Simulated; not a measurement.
Reactions of `[OH][Ge]([F])([F])[F]`.

Computed with an electronic-structure code on PBE0-D4/def2-TZVP structures; ΔE is electronic, products minus reactants. CBS: MP2 limit from def2 TZ/QZ plus the TZ coupled-cluster correction, frozen cores. This one scheme is used for every species, atoms too. DFT in def2-TZVPP. B3LYP here is the variant with VWN-RPA as its local correlation; programs differ in this. Open shells (•) are unrestricted, without spin–orbit coupling. Spin–orbit coupling would lower the free atoms: a little for F, O; clearly for Ge. For Ge outer-core shells are correlated without core-valence functions, so the limit isn't a true one: a few kJ/mol of doubt a bond, and 10 to 20 or more in all where bonds break to atoms. Scalar relativity is left out up to krypton. Each species was taken in one conformer, which may not be the lowest.

| reaction | r2SCAN-D4 (kJ/mol) | B3LYP-D4 (kJ/mol) | revPBE-D4 (kJ/mol) | PBE0-D4 (kJ/mol) |
| --- | --- | --- | --- | --- |
| `[OH][Ge]([F])([F])[F]` + H–F → `[F][Ge]([F])([F])[F]` + H₂O | -16 | -14 | -12 | -12 |
| `[OH][Ge]([F])([F])[F]` → `[F][Ge][F]` + `OF` | 552 | 513 | 486 | 541 |
| `[OH][Ge]([F])([F])[F]` + CH₄ → `[CH3][Ge]([OH])([F])[F]` + H–F | 55 | 49 | 42 | 42 |
| `[OH][Ge]([F])([F])[F]` → 3 F• + Ge• + H• + O• | 2295 | 2241 | 2241 | 2239 |
| `[OH][Ge]([F])([F])[F]` → `[F][Ge]([F])[F]`• + `[OH]`• | 439 | 431 | 421 | 442 |
| `[OH][Ge]([F])([F])[F]` → F₂ + `[OH][Ge][F]` | 694 | 658 | 623 | 685 |

**Question.** Give the CCSD(T)/CBS values in the same order. (An estimate is asked.)

**Answer.** The calculation gave: -10, 556, 39, 2308, 477, 699 kJ/mol.

Largest T1 diagnostic: 0.015, for `[F][Ge][F]`.

Wall times of runs on species here (2 to 9 atoms): revPBE-D4/def2-TZVPP single point (12 runs), 0.15 to 1.7 s each; PBE-D4/def2-TZVPP single point (12 runs), 0.2 to 1.9 s each; CCSD(T)/def2-TZVPP single point (12 runs), 0.25 s to 2.4 min each; PBE0-D4/def2-TZVP vibrational analysis (12 runs), 0.8 s to 1.7 min each. They ran on 2 to 4 threads of various AMD EPYC, Arm Neoverse and Intel Xeon processors (where recorded). Some hosts were shared with other jobs. The program was a development build.
